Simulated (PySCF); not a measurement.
Fm⁹⁹⁺: ionisation energy

Fm⁹⁹⁺ 1s1 (2S) → Fm¹⁰⁰⁺ (bare nucleus), as a difference of total energies. All numbers are calculated (PySCF 2.14, the spin-free X2C one-electron Hamiltonian (Gaussian nucleus), in an even-tempered Gaussian basis (16 s from 400 bohr⁻², ratio 2.2; 7 p from 600 bohr⁻², ratio 2.4; 4 d from 1800 bohr⁻², ratio 2.4; 3 f from 2700 bohr⁻², ratio 2.4; 3 g from 4000 bohr⁻², ratio 2.4)). The calculations carry no spin-orbit coupling.

```tsv
method	ionisation energy (eV)
UHF	161167.2
LDA	161028.3
PBE0	161205.0
r2SCAN	161205.6
BHandHLYP	161199.2
```

Question: Estimate what r2SCAN0 gives.

Answer: 161196.0 eV, closest to BHandHLYP among the rows shown.

Question: Estimate what PBE gives.

Answer: 161217.6 eV, closest to r2SCAN among the rows shown.

For one electron Hartree-Fock is exact for this Hamiltonian up to the basis; QED and nuclear recoil make up the gap, and the density functionals add self-interaction.

For comparison: 160808 ± 6 eV (theoretical estimate listed by NIST; NIST Atomic Spectra Database, ionization energies).
